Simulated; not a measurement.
Reaction (ligand exchange at the Si–C bond): `FBOC[SiH3]` + `C=C[Si](N)(O)Cl` → `C=C[Si](N)(Cl)O[SiH3]` + `COBF`

Program: an electronic-structure code. Geometries: PBE0-D4/def2-TZVP. ΔE: electronic, gas phase. CCSD(T)/CBS adds triple-zeta CCSD(T) − MP2 to the extrapolated MP2 energy (def2 sets, frozen cores). Functionals use def2-TZVPP. B3LYP here is the variant with VWN-RPA as its local correlation; programs differ in this. One conformer a species, not always the lowest.

(1) Is it downhill or uphill in electronic energy at CCSD(T)/CBS, and by how much? (An estimate is asked.)

(2) What do these levels give: PBE-D4, PBE0-D4, ωB97X-V, PBE, r2SCAN, B3LYP, HF/def2-TZVPP, MP2/def2-TZVPP, CCSD(T)/def2-TZVPP, HF/def2-QZVPP, HF/CBS(def2), MP2/CBS(def2)? (Best estimate.)

Largest T1 diagnostic among the species: 0.013.

Answers

(1) The program gave: Downhill: ΔE = -29.9 kcal/mol.

(2) The calculation gave: PBE-D4 -26.0, PBE0-D4 -28.0, ωB97X-V -29.6, PBE -25.5, r2SCAN -28.8, B3LYP -29.8, HF/def2-TZVPP -35.3, MP2/def2-TZVPP -30.7, CCSD(T)/def2-TZVPP -29.9, HF/def2-QZVPP -35.8, HF/CBS(def2) -35.9, MP2/CBS(def2) -30.8 kcal/mol.

In def2-TZVPP, CCSD(T) changes the Hartree–Fock value by +5.4 kcal/mol (the triples alone add +0.8 kcal/mol) and MP2 changes it by +4.6 kcal/mol. The D4 term adds −0.7 kcal/mol with B3LYP and −0.5 kcal/mol with PBE0; it sums over pairs of atoms, weighted by their polarisabilities, and B3LYP, whose exchange is more repulsive, gets the larger term. From PBE to PBE0 (25 % exact exchange), in def2-TZVPP and without D4, ΔE moves by −2.0 kcal/mol.

Wall times of runs on species here (8 to 15 atoms): PBE0-D4/def2-TZVPP single point (4 runs), 2 to 6 s each on 2 to 4 threads, plus one NVIDIA H100 GPU for 2 of the runs; PBE0-D4/def2-TZVP vibrational analysis, 1.7 min on 2 threads. They ran on AMD EPYC 7R13 or Arm Neoverse V1 (where recorded). Some hosts and some GPUs were shared with other jobs. The program was a development build.
